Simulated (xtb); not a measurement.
xtb input (GFN2-xTB):

```bash
xtb mol.xyz --gfn 2 --ohess tight --chrg 1 --uhf 0
```
mol.xyz:
```
6

Mo     0.07784254     0.04042421    -0.02713328
H      0.84297287     1.30898640    -0.90312566
H     -0.89352371     0.91050787     1.00891629
H      1.08809777    -0.57897998     1.30449622
H     -1.50830424    -0.55232625    -0.34892121
H      0.34150742    -1.15191273    -1.04720631
```

Output:

```
           -------------------------------------------------
          |                Calculation Setup                |
           -------------------------------------------------

           -------------------------------------------------
          |                 G F N 2 - x T B                 |
           -------------------------------------------------

        Reference                      10.1021/acs.jctc.8b01176
      * Hamiltonian:
        H0-scaling (s, p, d)           1.850000    2.230000    2.230000
        zeta-weighting                 0.500000
      * Dispersion:
        s8                             2.700000
        a1                             0.520000
        a2                             5.000000
        s9                             5.000000
      * Repulsion:
        kExp                           1.500000    1.000000
        rExp                           1.000000
      * Coulomb:
        alpha                          2.000000
        third order                    shell-resolved
        anisotropic                    true
        a3                             3.000000
        a5                             4.000000
        cn-shift                       1.200000
        cn-exp                         4.000000
        max-rad                        5.000000

          ...................................................
          :                      SETUP                      :
          :.................................................:
          :  # basis functions                  15          :
          :  # atomic orbitals                  14          :
          :  # shells                            8          :
          :  # electrons                        10          :
          :  max. iterations                   250          :
          :  Hamiltonian                  GFN2-xTB          :
          :  restarted?                      false          :
          :  GBSA solvation                  false          :
          :  PC potential                    false          :
          :  electronic temp.          300.0000000     K    :
          :  accuracy                    1.0000000          :
          :  -> integral cutoff          0.2500000E+02      :
          :  -> integral neglect         0.1000000E-07      :
          :  -> SCF convergence          0.1000000E-05 Eh   :
          :  -> wf. convergence          0.1000000E-03 e    :
          :  Broyden damping             0.4000000          :
          :  net charge                          1          :
          :  unpaired electrons                  0          :
          ...................................................

 iter      E             dE          RMSdq      gap      omega  full diag
   1     -4.1687296 -0.416873E+01  0.118E+01    1.36       0.0  T
   2     -4.1556626  0.130670E-01  0.135E+01    0.79       1.0  T
   3     -4.1940128 -0.383502E-01  0.632E+00    1.10       1.0  T
   4     -4.1991707 -0.515795E-02  0.369E+00    1.00       1.0  T
   5     -4.2006519 -0.148115E-02  0.207E+00    0.87       1.0  T
   6     -4.2013913 -0.739368E-03  0.502E-01    0.85       1.0  T
[...]
   full:       -0.205       0.263       0.218      -0.200      -0.420      -0.013

           -------------------------------------------------
          |                Geometry Summary                 |
           -------------------------------------------------

      molecular mass/u    :      100.9994923
   center of mass at/Å    :        0.0455454       0.1028716      -0.0811087
  moments of inertia/u·Å² :        0.9542072E+01   0.9544583E+01   0.9571044E+01
rotational constants/cm⁻¹ :        0.1766664E+01   0.1766199E+01   0.1761316E+01

 * 5 selected distances

     #   Z          #   Z                                           value/Å
     1  42 Mo       2   1 H                                       1.7272600 (max)
     1  42 Mo       3   1 H                                       1.6765082
     1  42 Mo       4   1 H                                       1.6764660
     1  42 Mo       5   1 H                                       1.6761513 (min)
     1  42 Mo       6   1 H                                       1.6763630

 * 1 distinct bonds (by element types)

   Z      Z             #   av. dist./Å        max./Å        min./Å
   1 H   42 Mo          5     1.6865497     1.7272600     1.6761513

           -------------------------------------------------
          |               Frequency Printout                |
           -------------------------------------------------
 projected vibrational frequencies (cm⁻¹)
eigval :       -0.00    -0.00    -0.00     0.00     0.00     0.00
eigval :      521.64   521.80   626.67   956.67   978.86   979.00
eigval :     1060.57  1521.61  1669.77  1670.25  1689.86  1715.01
 reduced masses (amu)
   1:  4.57   2: 10.98   3: 79.72   4: 87.02   5: 86.80   6:  7.77   7:  3.36   8:  3.36
   9:  1.01  10:  4.96  11:  1.88  12:  1.88  13:  1.01  14:  1.05  15:  2.44  16:  2.44
  17:  1.75  18:  1.01
 IR intensities (km·mol⁻¹)
   1: 22.26   2: 11.61   3: 10.10   4:  9.96   5: 16.27   6:  0.90   7:125.73   8:125.42
   9:  0.00  10: 21.63  11:  0.75  12:  0.79  13:  0.00  14: 73.31  15: 36.33  16: 36.23
  17: 48.72  18:  0.01
 Raman intensities (Ä⁴*amu⁻¹)
   1:  0.00   2:  0.00   3:  0.00   4:  0.00   5:  0.00   6:  0.00   7:  0.00   8:  0.00
   9:  0.00  10:  0.00  11:  0.00  12:  0.00  13:  0.00  14:  0.00  15:  0.00  16:  0.00
  17:  0.00  18:  0.00
 output can be read by thermo (or use thermo option).
 writing <g98.out> molden fake output.
 recommended (thermochemical) frequency scaling factor: 1.0
           -------------------------------------------------
          |             Thermodynamic Functions             |
           -------------------------------------------------

c4v symmetry found (for desy threshold:  0.10E+00) used in thermo

          ...................................................
          :                      SETUP                      :
          :.................................................:
Note: The following floating-point exceptions are signalling: IEEE_DENORMAL
normal termination of xtb
          :  # frequencies                          12      :
          :  # imaginary freq.                       0      :
          :  linear?                             false      :
          :  only rotor calc.                    false      :
          :  symmetry                              c4v      :
          :  rotational number                       4      :
          :  scaling factor                  1.0000000      :
          :  rotor cutoff                   50.0000000 cm⁻¹ :
          :  imag. cutoff                  -20.0000000 cm⁻¹ :
          :.................................................:

    mode    ω/cm⁻¹     T·S(HO)/kcal·mol⁻¹    T·S(FR)/kcal·mol⁻¹   T·S(vib)
   ------------------------------------------------------------------------
   ------------------------------------------------------------------------

   temp. (K)  partition function   enthalpy   heat capacity  entropy
                                   cal/mol     cal/K/mol   cal/K/mol   J/K/mol
 298.15  VIB   1.29                  457.454      5.148      2.038
         ROT   564.                  888.752      2.981     15.570
         INT   727.                 1346.207      8.129     17.608
         TR   0.982E+27             1481.254      4.968     39.730
         TOT                        2827.4607    13.0969    57.3378   239.9012

       T/K    H(0)-H(T)+PV         H(T)/Eh          T*S/Eh         G(T)/Eh
   ------------------------------------------------------------------------
    298.15    0.450585E-02    0.361991E-01    0.272430E-01    0.895606E-02
   ------------------------------------------------------------------------

         :::::::::::::::::::::::::::::::::::::::::::::::::::::
         ::                  THERMODYNAMIC                  ::
         :::::::::::::::::::::::::::::::::::::::::::::::::::::
         :: total free energy          -4.187792155696 Eh   ::
         ::.................................................::
         :: total energy               -4.196748216164 Eh   ::
         :: zero point energy           0.031693241691 Eh   ::
         :: G(RRHO) w/o ZPVE           -0.022737181222 Eh   ::
         :: G(RRHO) contrib.            0.008956060468 Eh   ::
         :::::::::::::::::::::::::::::::::::::::::::::::::::::

optimized geometry written to: xtbopt.xyz

           -------------------------------------------------
          | TOTAL ENERGY               -4.196748216164 Eh   |
          | TOTAL ENTHALPY             -4.160549128971 Eh   |
          | TOTAL FREE ENERGY          -4.187792155696 Eh   |
          | GRADIENT NORM               0.000150254551 Eh/α |
          | HOMO-LUMO GAP               1.320128218331 eV   |
           -------------------------------------------------

------------------------------------------------------------------------
------------------------------------------------------------------------
 total:
 SCF:
 ANC optimizer:
 analytical hessian:
```

The spin state was set by rule; other spins were not relaxed.
